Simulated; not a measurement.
A set of 12 reactions (substitution), with CCSD(T)/CBS values in kJ/mol:

```csv
reaction,ΔE
`C[NH][In]([Cl])[Cl]` + `[NH]=[Nb]([OH])([OH])[F]` → `C[O][Nb](=[NH])([OH])[F]` + `[NH2][In]([Cl])[Cl]`,3.1
`C=C(O)OCF` + `CN[SiH3]` → `CN([SiH3])CF` + `C=C(O)O`,-34.6
`C[SiH](N)[TeH]` + `C[SiH2]O` → `CO[SiH2]C` + `N[SiH2][TeH]`,103.4
`[NH2][GeH2][CH2][SiH3]` + `[SiH3][AsH2]` → `[SiH3]C[AsH][SiH3]` + `[NH2][GeH3]`,31.1
`CNC` + `CC[SiH2]S` → `CC[SiH2]SC` + CH₃NH₂,-15.3
`C=NC(=N)F` + `O[SiH3]` → `N=C(F)O[SiH3]` + `C=N`,17.3
`[NH2][GeH]([OH])[CH2]Cl` + H–F → `[NH2][GeH]([OH])[CH2]F` + HCl,47.9
`C=CCC[SiH3]` + H₂Se → `[SiH3]CC[SeH]` + `C=C`,11.8
`CCC(C(C)=O)C(C)=O` + H₂Se → `CC(=O)[SeH]` + `CCCC(C)=O`,-2.7
`CCC(C)=O` + `O[SiH3]` → `CC(=O)O[SiH3]` + `CC`,-35.2
`O=CC(F)S` + H₂Te → `O=CC(F)[TeH]` + H₂S,-16.9
`SC1C[SiH2]1` + H–F → `FC1C[SiH2]1` + H₂S,61.8
```

Computed with an electronic-structure code on PBE0-D4/def2-TZVP structures; ΔE is electronic, products minus reactants. CCSD(T)/CBS is the MP2 limit (def2-TZVPP, def2-QZVPP) plus CCSD(T) − MP2 in def2-TZVPP, frozen cores. This one scheme is used for every species. Functionals use def2-TZVPP. B3LYP here is the variant with VWN-RPA as its local correlation; programs differ in this. def2 core potentials past Kr. For As, Ge, In, Nb, Se, Te outer-core shells are correlated without core-valence functions, which leaves a few kJ/mol of doubt a bond. Scalar relativity is left out up to krypton. One conformer a species, not always the lowest.

Question: Give the mean, mean absolute and largest difference (level minus CCSD(T)/CBS, kJ/mol) for: PBE-D4, r2SCAN-D4, PBE0-D4, ωB97X-V, ωB97M-V, PBE, r2SCAN, B3LYP, HF/def2-TZVPP, MP2/def2-TZVPP, CCSD/def2-TZVPP, HF/def2-QZVPP, SCS-MP2/def2-QZVPP, MP2/CBS(def2). (Best estimate.)

Answer: Computed: 
```json
{"level": "PBE-D4", "mean": "-5.3", "mean absolute": "5.6", "largest": "-13.8"}
{"level": "r2SCAN-D4", "mean": "-4.5", "mean absolute": "5.5", "largest": "-16.8"}
{"level": "PBE0-D4", "mean": "-2.5", "mean absolute": "3.9", "largest": "-8.9"}
{"level": "ωB97X-V", "mean": "-2.9", "mean absolute": "6.6", "largest": "-17.7"}
{"level": "ωB97M-V", "mean": "-2.0", "mean absolute": "5.0", "largest": "-14.6"}
{"level": "PBE", "mean": "-6.3", "mean absolute": "7.2", "largest": "-20.0"}
{"level": "r2SCAN", "mean": "-4.8", "mean absolute": "6.0", "largest": "-18.3"}
{"level": "B3LYP", "mean": "-6.9", "mean absolute": "9.3", "largest": "-27.1"}
{"level": "HF/def2-TZVPP", "mean": "-4.5", "mean absolute": "10.8", "largest": "-27.9"}
{"level": "MP2/def2-TZVPP", "mean": "0.8", "mean absolute": "2.6", "largest": "10.4"}
{"level": "CCSD/def2-TZVPP", "mean": "-1.0", "mean absolute": "4.2", "largest": "-9.5"}
{"level": "HF/def2-QZVPP", "mean": "-4.7", "mean absolute": "10.9", "largest": "-27.6"}
{"level": "SCS-MP2/def2-QZVPP", "mean": "-0.8", "mean absolute": "1.6", "largest": "-3.4"}
{"level": "MP2/CBS(def2)", "mean": "1.9", "mean absolute": "4.9", "largest": "16.6"}
```

The largest T1 diagnostic in the set is 0.021, for `[NH]=[Nb]([OH])([OH])[F]` (customary mark 0.02).

CCSD(T)/CBS is a level of theory with its own doubt, and the functionals carry their triple-zeta basis error, so these figures describe this set and don't rank the functionals.

Wall times of runs on species here (2 to 21 atoms): PBE-D4/def2-TZVPP single point (44 runs), 0.2 to 15 s each on 2 to 5 threads, plus one NVIDIA H100 GPU for 3 of the runs; r2SCAN-D4/def2-TZVPP single point (44 runs), 0.45 to 14 s each on 2 to 5 threads, plus one NVIDIA H100 GPU for 3 of the runs; B97M-V/def2-TZVPP single point (34 runs), 0.45 to 27 s each on 2 to 5 threads, plus one NVIDIA H100 GPU for one of the runs; wB97M-V/def2-TZVPP single point (44 runs), 0.55 to 40 s each on 2 to 5 threads, plus one NVIDIA H100 GPU for 3 of the runs; PBE0-D4/def2-TZVP relaxation (44 runs), 0.6 to 96 s each on 2 to 5 threads, plus one NVIDIA H100 GPU for 5 of the runs; PBE0-D4/def2-TZVP vibrational analysis (32 runs), 1.2 s to 3.4 min each on 2 to 4 threads. They ran on various AMD EPYC, Arm Neoverse and Intel Xeon processors (where recorded). Some hosts and some GPUs were shared with other jobs. The program was a development build.
